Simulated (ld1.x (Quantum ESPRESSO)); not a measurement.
**PBE PAW dataset for Tl, fully relativistic all-electron reference.**

Tl (Z = 81), PAW, made with ld1.x (Quantum ESPRESSO) 7.5 (PBE, fully relativistic). Core [Xe], reference 4f14 5d10 6s2 6p1. Waves: 6s (bound): rcut 1.60, rcutus 2.00 bohr; 6s channel at 0.55 Ry: rcut 1.60, rcutus 2.00 bohr; 6p (bound): rcut 2.85, rcutus 3.35 bohr; 6p channel at 4.5 Ry: rcut 2.85, rcutus 3.35 bohr; 5d (bound): rcut 1.00, rcutus 1.20 bohr; 5d channel at -0.1 Ry: rcut 1.00, rcutus 1.20 bohr; 4f (bound): rcut 0.35, rcutus 0.45 bohr; 4f channel at -5 Ry: rcut 0.35, rcutus 0.45 bohr. Local part: all-electron potential smoothed inside 2.25 bohr (lloc = -1). Core correction: a·sin(br)/r model core, default radius (core density twice the valence density). Augmentation charge: PSQ, radius 0.40 bohr.

Open shells are filled in proportion to 2j + 1 (rel_dist='average').

All-electron outer shells of the reference configuration (PBE, scalar-relativistic, ld1.x):

```
shell  level (eV)  outermost node (bohr)  outermost maximum (bohr)
   5s     -131.00                   0.46                      0.80
   4f     -114.03                      –                      0.36
   5p      -76.10                   0.50                      0.91
   5d      -15.49                   0.53                      1.11
   6s       -9.55                   1.04                      2.08
   6p       -2.37                   1.23                      2.91
```

**Question.** Is a potential produced?

**Answer.** No. ld1.x (Quantum ESPRESSO) 7.5 stopped with "compute_chi: phi_in too large before r_c": the pseudo-wave handed to the routine for χ is out of range inside the radius.

Run time: the run behind this lasted 0.23 s of wall time on one thread (processor not recorded).
